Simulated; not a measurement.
`C=[C]([GaH2])[GaH][F]` at its PBE0-D4/def2-TZVP geometry, where that method's forces vanish. The species carries charge 0 and has multiplicity 1.

```xyz
10

C     1.3762   -0.4402   -0.0144
C     0.1085    0.0041   -0.0234
Ga   -0.2512    1.7026   -0.9278
Ga   -1.1926   -1.1251    0.8765
F    -0.4499   -2.5775    1.5644
H     2.1892    0.1128   -0.4893
H     1.6711   -1.3747    0.4641
H    -1.7019    2.2993   -0.9883
H     0.9773    2.4319   -1.5840
H    -2.7267   -1.0331    1.1221
```

Problem. What forces (eV/Å) does PBE-D4/def2-TZVPP give on these atoms in the Gaussian-basis code of the program? (Best estimate.)

Solution. The calculation gave: 
```
C1   0.279 -0.094 -0.002
C2  -0.262  0.125 -0.022
Ga3 -0.069  0.093 -0.038
Ga4 -0.306  0.321 -0.124
F5   0.214 -0.424  0.201
H6   0.175  0.116 -0.100
H7   0.071 -0.197  0.099
H8  -0.080  0.035 -0.005
H9   0.079  0.032 -0.034
H10 -0.103 -0.007  0.024
```

Wall-clock time of a run on this molecule: PBE0-D4/def2-TZVP vibrational analysis, 59 s. It ran on one NVIDIA H100 GPU, with 2 threads of AMD EPYC 7R13. Shared host and GPU; development build.
